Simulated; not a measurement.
Xe III, configuration [Kr] 4d10 5s2 5p4. All-electron calculation, Dirac Kohn-Sham, LDA (Slater exchange, Perdew-Zunger correlation), spin-unpolarised, spherical densities, point nucleus; open shells are shared between the two j in proportion to 2j + 1. Program: a radial shooting solver on a logarithmic mesh with Libxc functionals.

Normalised radial functions P(r) = r R(r) (large component), r in bohr:

r           4p1/2    4p3/2    5s1/2
0.004095   0.0238   0.0134   0.0821
0.005505   0.0368   0.0231   0.0987
0.007342   0.0564   0.0386   0.1142
0.009872   0.0872   0.0643   0.1263
0.01327    0.1334   0.1047   0.1289
0.01784    0.1991   0.1648   0.1149
0.02399    0.2859   0.2477   0.0759
0.03225    0.3866   0.3491   0.0072
0.04337    0.4762   0.4482  -0.0852
0.0583     0.5040   0.4977  -0.1744
0.07839    0.3981   0.4254  -0.2094
0.1054     0.1040   0.1667  -0.1341
0.1417    -0.3351  -0.2571   0.0581
0.1905    -0.7043  -0.6547   0.2629
0.2541    -0.6850  -0.7058   0.2892
0.3416    -0.1098  -0.2062   0.0284
0.4593     0.7560   0.6424  -0.3496
0.6175     1.3058   1.2510  -0.4435
0.8302     1.1906   1.2135  -0.0503
1.116      0.6789   0.7322   0.5462
1.501      0.2421   0.2782   0.8733
2.018      0.0504   0.0626   0.7559
2.713      0.0054   0.0073   0.4099
3.647      0.0002   0.0004   0.1348
4.903      0.0000   0.0000   0.0241
6.592      0.0000   0.0000   0.0020
8.863      0.0000   0.0000   0.0001

4p1/2: eigenvalue -170.87 eV, 2 radial nodes at r = 0.114, 0.355 bohr, <r> = 0.746 bohr, 90 % of the charge inside 1.09 bohr. 4p3/2: eigenvalue -158.47 eV, 2 radial nodes at r = 0.120, 0.369 bohr, <r> = 0.774 bohr, 90 % of the charge inside 1.13 bohr. 5s1/2: eigenvalue -39.559 eV, 4 radial nodes at r = 0.0331, 0.131, 0.349, 0.852 bohr, <r> = 1.78 bohr, 90 % of the charge inside 2.57 bohr.

Run time: the run behind this needed 0.17 s of wall time on one thread (processor not recorded).
